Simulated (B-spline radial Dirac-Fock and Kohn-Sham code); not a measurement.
# The Ne-like isoelectronic sequence (10 electrons), Z = 99 to 110

Calculated with a B-spline atomic structure program, using multi-electron Dirac-Fock with separately optimised hole states, Breit and Lamb-shift corrections added in first order. Binding energies in eV, tabulated ground configurations ([He] 2s2 2p6 throughout). Correlation and solid-state effects are left out.

```tsv
ion	1s	2s	2p1/2	outermost level	NIST ionisation energy
Es⁸⁹⁺	148401.2	36116.5	35342.4	29679.9 (2p3/2)	29700 ± 300
Fm⁹⁰⁺	152125.6	37093.3	36307.1	30343.0 (2p3/2)	30300 ± 300
Md⁹¹⁺	155928.7	38093.1	37294.6	31013.9 (2p3/2)	31000 ± 300
No⁹²⁺	159810.1	39116.4	38305.9	31692.7 (2p3/2)	31700 ± 400
Lr⁹³⁺	163766.8	40162.8	39341.6	32379.5 (2p3/2)	32400 ± 400
Rf⁹⁴⁺	167811.3	41235.2	40402.9	33074.3 (2p3/2)	33100 ± 400
Db⁹⁵⁺	171941.2	42333.4	41490.6	33777.1 (2p3/2)	33800 ± 400
Sg⁹⁶⁺	?	?	?	?	?
Bh⁹⁷⁺	180468.0	44611.0	43749.9	35206.8 (2p3/2)	35200 ± 400
Hs⁹⁸⁺	184873.8	45793.2	44924.0	35933.7 (2p3/2)	35900 ± 500
Mt⁹⁹⁺	189363.6	47002.5	46128.7	36668.8 (2p3/2)	36700 ± 500
Ds¹⁰⁰⁺	193956.2	48243.3	47366.2	37412.1 (2p3/2)	37400 ± 500
```

Problem. Fill in the row of Sg⁹⁶⁺.

Solution. 1s 176159.2, 2s 43458.3, 2p1/2 42606.0, outermost 34487.9 (2p3/2), NIST 34500 ± 400 eV.

NIST's values are for the lowest levels; a dash marks a value that is missing or belongs to another shell. Their kind here: theoretical.
